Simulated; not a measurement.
Ideal-gas functions of CH₅FSSi, SMILES `C[SiH](F)S` at 600 K and 1 bar, from a frequency run at PBE0-D4/def2-TZVP.

Molar mass 96.2 g/mol, point group C1 (symmetry number 1), electronic degeneracy 1, moments of inertia 82.365, 161.288, 216.787 u Å². Harmonic wavenumbers (cm⁻¹, unscaled): 155, 162, 219, 244, 271, 504, 622, 701, 771, 800, 844, 898, 914, 1281, 1444, 1444, 2248, 2706, 3053, 3138, 3147.

Use S(trans) = R[1.5 ln M + 2.5 ln T − 1.1517]; rotational temperatures θ = 24.2544 K / I; S(rot) = R[ln(√π/σ · √(T³/θAθBθC)) + 1.5]; for each mode x = 1.438777 ν̃/T, S = R[x/(eˣ − 1) − ln(1 − e⁻ˣ)] and H = RT x/(eˣ − 1); 1 cm⁻¹ = 0.0119627 kJ/mol; R = 8.31446 J/(mol·K).

By hand: the entropy, in J/(mol·K).

Translation 180.3. Rotation: θ = 0.2945, 0.1504, 0.1119 K, giving 119.1. Vibration, mode by mode: 16.59, 16.23, 13.76, 12.89, 12.04, 7.23, 5.72, 4.91, 4.30, 4.07, 3.74, 3.38, 3.28, 1.64, 1.20, 1.20, 0.24, 0.09, 0.05, 0.04, 0.04, in all 112.6. Electronic 0.0. Sum 412.0 J/(mol·K).

By hand: H − E and G − E in kJ/mol, counted from the electronic energy.

Zero-point energy ½ × 25566 × 0.0119627 = 152.9; thermal vibration 35.6; translation, rotation and pV give 4 RT = 20.0. H − E = 208.5 kJ/mol, and G − E = 208.5 − 600 × 412.0/1000 = -38.7 kJ/mol.

Vibration gives 27 % of the entropy. The sum counts one conformer and one mirror image; others add a mixing term.

Wall-clock times of runs on this molecule (9 atoms): PBE0-D4/def2-TZVP relaxation, 19 s; PBE0-D4/def2-TZVP vibrational analysis, 81 s. They ran on 2 threads (processor not recorded). The program was a development build.
